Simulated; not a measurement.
Reaction (substitution at a C–S bond): `C[S][Ge][OH]` + `O[Si](O)(F)F` → `CO[Si](O)(F)F` + `[OH][Ge][SH]`

Calculated with an electronic-structure code (gas phase, PBE0-D4/def2-TZVP geometries, no zero-point term in ΔE). CBS: MP2 limit from def2 TZ/QZ plus the TZ coupled-cluster correction, frozen cores. DFT in def2-TZVPP. For Ge outer-core shells are correlated without core-valence functions, which leaves a few kJ/mol of doubt a bond. Scalar relativity is left out up to krypton. One conformer a species, not always the lowest.

`C[S][Ge][OH]`:

Z-matrix (Å, degrees):
```
C
S 1 1.814
H 1 1.089 2 109.2
H 1 1.089 2 109.2 3 119.5
H 1 1.092 2 111.2 3 -120.2
Ge 2 2.238 1 100.3 3 120.3
O 6 1.785 2 98.5 1 -180.0
H 7 0.962 6 116.6 2 0.0
```

`O[Si](O)(F)F`:

Z-matrix (Å, degrees):
```
Si
O 1 1.609
F 1 1.583 2 110.1
O 1 1.609 2 107.3 3 122.5
F 1 1.583 2 112.2 3 -116.4
H 2 0.957 1 118.9 3 32.8
H 4 0.957 1 118.9 2 155.3
```

`CO[Si](O)(F)F`:

Z-matrix (Å, degrees):
```
C
O 1 1.416
H 1 1.094 2 111.2
H 1 1.093 2 110.8 3 -121.6
H 1 1.090 2 107.9 3 119.4
Si 2 1.609 1 126.0 3 51.5
F 6 1.583 2 109.4 1 -49.7
O 6 1.610 2 110.4 1 -173.4
F 6 1.576 2 112.3 1 66.9
H 8 0.957 6 118.5 2 37.0
```

`[OH][Ge][SH]`:

Cartesian coordinates in Å:
```
O 0.234 1.708 -0.074
Ge 1.041 0.151 -0.393
S -0.650 -1.209 0.236
H -0.664 1.679 0.266
H 0.039 -2.330 -0.035
```

```
             level  ΔE (eV)
         r2SCAN-D4     0.43
            B2PLYP     0.40
SCS-MP2/def2-QZVPP     0.44
      HF/CBS(def2)     0.24
```

Q: What does CCSD(T)/CBS give? (An estimate is asked.)

A: Computed: +0.45 eV. The listed levels differ from it by -0.02, -0.05, -0.01, -0.21 eV.

Largest T1 diagnostic among the species: 0.015.

In def2-TZVPP, CCSD(T) changes the Hartree–Fock value by +0.15 eV (the triples alone add +0.03 eV) and MP2 changes it by +0.24 eV.

CCSD(T)/CBS has its own doubt, a few kJ/mol and more with outer-core shells, so smaller differences from it don't rank the levels.

Wall times of runs on species here (5 to 10 atoms): PBE0-D4/def2-TZVPP single point (4 runs), 2.2 to 7.5 s each on 2 to 4 threads; CCSD(T)/def2-QZVPP single point, 15 s on one NVIDIA H100 GPU, with 2 threads; PBE0-D4/def2-TZVP relaxation (4 runs), 20 to 31 s each on 2 to 4 threads, plus one NVIDIA H100 GPU for one of the runs; PBE0-D4/def2-TZVP vibrational analysis (3 runs), 52 s to 2.1 min each on 2 to 4 threads. They ran on AMD EPYC 7R13 or Arm Neoverse V2 (where recorded). Some hosts and some GPUs were shared, and the program was a development build.
